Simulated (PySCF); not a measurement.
Someone meant to run PySCF with HF/6-31G on OSi, charge +1, doublet, at a GFN2-xTB geometry (a state made from the parent by changing its charge; the spin is typed, not shown lowest).

PySCF was given this input:
```python
from pyscf import gto, scf

mol = gto.Mole()
mol.atom = '''
    Si   -0.000000   -0.000000   -0.540246
    O     0.000000    0.000000    0.945430
'''
mol.basis = '6-31g'
mol.charge = 1
mol.spin = 1
mol.verbose = 4
mol.build()

mf = scf.UHF(mol)
mf.max_cycle = 2
mf.kernel()
mf.analyze()
```

What the program printed (banner, timings and long lists left out):

```
spin_pop of  1 O 1s       -0.00000
spin_pop of  1 O 2s        0.03457
spin_pop of  1 O 3s        0.00057
spin_pop of  1 O 2px      -0.04129
spin_pop of  1 O 2py      -0.04129
spin_pop of  1 O 2pz       0.46911
spin_pop of  1 O 3px      -0.00074
spin_pop of  1 O 3py      -0.00074
spin_pop of  1 O 3pz       0.00079
 ** Mulliken Spin Density (per atom)  **
spin density of  0 Si =      0.57903
spin density of  1 O =      0.42097
 ** Mulliken pop alpha/beta on meta-lowdin orthogonal AOs **
 ** Mulliken pop       alpha | beta **
pop of  0 Si 1s        1.00000 | 1.00000
pop of  0 Si 2s        0.99996 | 0.99989
pop of  0 Si 3s        0.84956 | 0.64412
pop of  0 Si 4s        0.01459 | 0.00872
pop of  0 Si 2px       1.00000 | 1.00000
pop of  0 Si 2py       1.00000 | 1.00000
pop of  0 Si 2pz       0.99999 | 0.99998
pop of  0 Si 3px       0.32788 | 0.28689
pop of  0 Si 3py       0.32788 | 0.28689
pop of  0 Si 3pz       0.41943 | 0.15464
pop of  0 Si 4px       0.00528 | 0.00424
pop of  0 Si 4py       0.00528 | 0.00424
pop of  0 Si 4pz       0.02275 | 0.00397
pop of  1 O 1s        0.99999 | 0.99999
pop of  1 O 2s        0.87629 | 0.84173
pop of  1 O 3s        0.00388 | 0.00330
pop of  1 O 2px       0.66585 | 0.70714
pop of  1 O 2py       0.66585 | 0.70714
pop of  1 O 2pz       0.81265 | 0.34354
pop of  1 O 3px       0.00099 | 0.00174
pop of  1 O 3py       0.00099 | 0.00174
pop of  1 O 3pz       0.00092 | 0.00013
In total            11.00000 | 10.00000
 ** Mulliken atomic charges   ( Nelec_alpha | Nelec_beta ) **
charge of  0Si =      0.63384  (     6.97259      6.39357 )
charge of  1O =      0.36616  (     4.02741      3.60643 )

WARN: System has nonzero charge 1; the dipole moment is origin-dependent.
Location of origin: [0. 0. 0.]

Dipole moment(X, Y, Z, Debye): -0.00000,  0.00000, -0.08852
```

### Question
Diagnose this run.

### Answer
max_cycle is too small for the SCF. The run doesn't converge: `SCF not converged.`. Mend: leave the default of 50.
```diff
 mf = scf.UHF(mol)
-mf.max_cycle = 2
 mf.kernel()
```
The mended run converges to -363.31690 Eh.
